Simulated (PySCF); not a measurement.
Si(F)2(Me)2, SMILES C[Si](C)(F)F (C₂H₆F₂Si), singlet (CAM-B3LYP/def2-SVP optimised geometry):

```
11

C     -1.188    -1.559    -1.567
Si    -0.594    -0.780     0.000
C     -1.187    -1.562     1.566
F     -1.025     0.780     0.000
F      1.025    -0.780     0.000
H     -0.870    -2.611    -1.630
H     -0.782    -1.028    -2.441
H     -2.286    -1.530    -1.631
H     -0.780    -1.036     2.442
H     -0.871    -2.615     1.625
H     -2.285    -1.532     1.631
```

Calculation: PySCF 2.14.0 with CAM-B3LYP/def2-TZVP.

**Question.** What are the frontier orbital energies and the dipole moment?

**Answer.** HOMO-2 -12.78 eV, HOMO-1 -12.23 eV, HOMO -10.48 eV, LUMO 1.61 eV, LUMO+1 2.61 eV; dipole moment 2.52 D.

On the same geometry PBE/def2-TZVP (PySCF) gives HOMO-2 -9.32 eV, HOMO-1 -9.10 eV, HOMO -7.61 eV, LUMO 0.10 eV, LUMO+1 0.74 eV; dipole moment 2.40 D.

Meta-Löwdin charges at CAM-B3LYP/def2-TZVP: C1 -0.64, Si2 1.47, C3 -0.64, F4 -0.51, F5 -0.51, H6 0.14, H7 0.14, H8 0.14, H9 0.14, H10 0.14, H11 0.14.
